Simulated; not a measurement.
U19+, configuration [Xe] 4f14 5d5.

Calculated with a radial shooting solver on a logarithmic mesh with Libxc functionals: scalar-relativistic Kohn-Sham, PBE, spin-polarised, spherical densities, finite nucleus; open shells are filled with parallel spins first (spin-orbit coupling, left out, can overturn this in heavy ions); Fermi nuclear charge, rms radius 5.8571 fm.

Energy parts (hartree):
part                       energy
total                 -27840.4044
kinetic                32714.7391
electron-nucleus      -69374.1907
Hartree                 9275.8073
exchange-correlation    -456.7601

Orbitals (lengths in bohr, moments of r in powers of bohr; r(max) is where P^2 peaks):
1s up: occ. 1; eigenvalue (hartree) -4274.763; <r> 0.01366; <r^4> 1.961e-07; <r^2> 0.0002620; r(max) 0.008131
1s down: occ. 1; eigenvalue (hartree) -4274.763; <r> 0.01366; <r^4> 1.961e-07; <r^2> 0.0002620; r(max) 0.008131
2s up: occ. 1; eigenvalue (hartree) -811.3853; <r> 0.05733; <r^4> 0.00002684; <r^2> 0.003913; r(max) 0.04832
2s down: occ. 1; eigenvalue (hartree) -811.3381; <r> 0.05733; <r^4> 0.00002684; <r^2> 0.003913; r(max) 0.04832
2p up: occ. 3; eigenvalue (hartree) -677.1229; <r> 0.05340; <r^4> 0.00002440; <r^2> 0.003496; r(max) 0.04127
2p down: occ. 3; eigenvalue (hartree) -677.0825; <r> 0.05339; <r^4> 0.00002440; <r^2> 0.003496; r(max) 0.04127
3s up: occ. 1; eigenvalue (hartree) -215.7093; <r> 0.1478; <r^4> 0.0009455; <r^2> 0.02504; r(max) 0.1367
3s down: occ. 1; eigenvalue (hartree) -215.6891; <r> 0.1478; <r^4> 0.0009452; <r^2> 0.02504; r(max) 0.1367
3p up: occ. 3; eigenvalue (hartree) -178.4039; <r> 0.1520; <r^4> 0.001126; <r^2> 0.02683; r(max) 0.1394
3p down: occ. 3; eigenvalue (hartree) -178.3818; <r> 0.1520; <r^4> 0.001125; <r^2> 0.02683; r(max) 0.1394
3d up: occ. 5; eigenvalue (hartree) -145.9490; <r> 0.1383; <r^4> 0.0008684; <r^2> 0.02233; r(max) 0.1139
3d down: occ. 5; eigenvalue (hartree) -145.9132; <r> 0.1383; <r^4> 0.0008683; <r^2> 0.02233; r(max) 0.1140
4s up: occ. 1; eigenvalue (hartree) -65.55329; <r> 0.3196; <r^4> 0.01896; <r^2> 0.1152; r(max) 0.3041
4s down: occ. 1; eigenvalue (hartree) -65.51039; <r> 0.3197; <r^4> 0.01895; <r^2> 0.1152; r(max) 0.3042
4p up: occ. 3; eigenvalue (hartree) -53.32051; <r> 0.3438; <r^4> 0.02619; <r^2> 0.1342; r(max) 0.3248
4p down: occ. 3; eigenvalue (hartree) -53.28040; <r> 0.3438; <r^4> 0.02612; <r^2> 0.1341; r(max) 0.3249
4d up: occ. 5; eigenvalue (hartree) -40.98930; <r> 0.3562; <r^4> 0.03259; <r^2> 0.1458; r(max) 0.3275
4d down: occ. 5; eigenvalue (hartree) -40.94127; <r> 0.3559; <r^4> 0.03241; <r^2> 0.1456; r(max) 0.3276
4f up: occ. 7; eigenvalue (hartree) -27.93740; <r> 0.3508; <r^4> 0.03622; <r^2> 0.1436; r(max) 0.2840
4f down: occ. 7; eigenvalue (hartree) -27.88461; <r> 0.3501; <r^4> 0.03572; <r^2> 0.1429; r(max) 0.2840
5s up: occ. 1; eigenvalue (hartree) -25.02574; <r> 0.6490; <r^4> 0.3019; <r^2> 0.4690; r(max) 0.6257
5s down: occ. 1; eigenvalue (hartree) -24.79671; <r> 0.6466; <r^4> 0.2987; <r^2> 0.4659; r(max) 0.6233
5p up: occ. 3; eigenvalue (hartree) -21.02217; <r> 0.7152; <r^4> 0.4500; <r^2> 0.5709; r(max) 0.6882
5p down: occ. 3; eigenvalue (hartree) -20.76030; <r> 0.7137; <r^4> 0.4485; <r^2> 0.5690; r(max) 0.6856
5d up: occ. 5; eigenvalue (hartree) -16.66657; <r> 0.7948; <r^4> 0.7071; <r^2> 0.7090; r(max) 0.7577
5d down: occ. 0; eigenvalue (hartree) -16.39412; <r> 0.7954; <r^4> 0.7138; <r^2> 0.7108; r(max) 0.7555
6s up: occ. 0; eigenvalue (hartree) -12.86535; <r> 1.165; <r^4> 3.007; <r^2> 1.504; r(max) 1.168
6s down: occ. 0; eigenvalue (hartree) -12.70462; <r> 1.171; <r^4> 3.059; <r^2> 1.518; r(max) 1.173
6p up: occ. 0; eigenvalue (hartree) -11.25928; <r> 1.279; <r^4> 4.381; <r^2> 1.815; r(max) 1.291
6p down: occ. 0; eigenvalue (hartree) -11.11980; <r> 1.284; <r^4> 4.451; <r^2> 1.830; r(max) 1.294

The highest occupied level is 5d up at -453.52 eV. Summed over all electrons, <r^2> = 12.86 bohr^2, which gives a Langevin (diamagnetic) susceptibility term of -10.2 x 10^-6 cm^3/mol. Spin moment in Bohr magnetons: 5. The density falls to 0.001 e/bohr^3 at r = 1.80 bohr. The spin density at the nucleus is -114.9 e/bohr^3 (1s -2.8, 2s -26.8, 3s 2.1, 4s 24.7, 5s -112.0). The electron density at the nucleus is 6.765e+06 e/bohr^3 (large components only). For comparison, the ionisation energy in NIST's Atomic Spectra Database is 458 eV (theoretical). In exact Kohn-Sham theory the highest level is minus the ionisation energy; the functional's error, spin-orbit coupling or QED terms that a run lacks, the filling of open shells and the uncertainty of a tabulated value can all part the two.

Run time: the calculation behind this took 0.3 s (wall time) on one thread (processor not recorded).
